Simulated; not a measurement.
The input:
Input:
```yaml
crystal:
  periodic: [false, false, false]
  atoms:
    - {symbol: Te, position_ang: [-0.00170000, 0.78910000, 0.00000000]}
    - {symbol: H, position_ang: [-1.13910000, -0.39800000, 0.00000000]}
    - {symbol: H, position_ang: [1.14080000, -0.39100000, 0.00000000]}
basis:
  gaussian:
    orbitals: STO-3G
hamiltonian:
  xc: b3lyp
total_charge: -1
magnetization: {spin_polarized: false, initial_magnetization: 3}
```

**Question.** Give the number of basis functions at the level B3LYP/STO-3G.

**Answer.** 29

**Question.** Predict the total energy of this quartet from restricted open-shell, non-relativistic B3LYP/STO-3G.

**Answer.** -6549.8322 Eh

The input sets a quartet, which is an excited state: the ground state of this anion is expected to be a doublet. Its 29 spin-up electrons fill all 29 basis functions, leaving no empty spin-up orbital. The minimal basis thus confines the extra electron, and the energy says nothing about whether such an anion is bound.
